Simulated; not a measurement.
Reactions of C$_{3}$H$_{8}$OSi, SMILES `CC(C)[Si]O`.

Program: an electronic-structure code. Geometries: PBE0-D4/def2-TZVP. ΔE: electronic, gas phase. CCSD(T)/CBS is the MP2 limit (def2-TZVPP, def2-QZVPP) plus CCSD(T) − MP2 in def2-TZVPP, frozen cores. This one scheme is used for every species. Functionals use def2-TZVPP. Elements past krypton have def2 core potentials. For As, Ga, Sc, Zr outer-core shells are correlated without core-valence functions, which leaves a few kJ/mol of doubt a bond. Scalar relativity is left out up to krypton. One conformer a species, not always the lowest.

| reaction | PBE-D4 (kcal/mol) | CCSD(T)/CBS(def2) (kcal/mol) |
| --- | --- | --- |
| `CC(C)[Si]O` + `[OH][Ga]([Cl])[Cl]` → `C[O][Ga]([Cl])[Cl]` + `CC[Si]O` | 12.1 | 13.1 |
| `CC(C)[Si]O` + HCl → `O[Si]Cl` + `CCC` | -40.1 | -39.9 |
| `CC(C)[Si]O` + H–F → `O[Si]F` + `CCC` | -48.2 | -49.7 |
| `CC(C)[Si]O` + `[OH][Sc]([OH])[OH]` → `C[O][Sc]([OH])[OH]` + `CC[Si]O` | 9.5 | 10.9 |
| `CC(C)[Si]O` + H₂S → `O[Si]S` + `CCC` | -29.2 | -27.9 |
| `CC(C)[Si]O` + `[NH2][Zr]([F])([F])[F]` → `CC(C)[NH][Zr]([F])([F])[F]` + `O[SiH]` | 11.9 | 9.9 |
| `CC(C)[Si]O` + H₂O → `O[Si]O` + `CCC` | -39.4 | -40.7 |
| `CC(C)[Si]O` + `[OH][Ga]([F])[F]` → `C[O][Ga]([F])[F]` + `CC[Si]O` | 12.8 | 13.8 |
| `CC(C)[Si]O` + `N[AsH]O` → `CN[AsH]O` + `CC[Si]O` | 6.0 | 6.5 |
| `CC(C)[Si]O` + CH₃SH → `CS[Si]O` + `CCC` | -32.4 | -31.1 |

Largest T1 diagnostic: 0.017, for `[NH2][Zr]([F])([F])[F]`.

Wall-clock times of runs on species here (2 to 16 atoms): PBE-D4/def2-TZVPP single point (24 runs), 0.2 to 7.1 s each on 2 to 4 threads, plus one NVIDIA H100 GPU for one of the runs; PBE0-D4/def2-TZVP vibrational analysis (21 runs), 0.8 s to 5.2 min each on 2 to 4 threads. They ran on various AMD EPYC, Arm Neoverse and Intel Xeon processors (where recorded). Some hosts and some GPUs were shared, so the times are rough. The program was a development build.
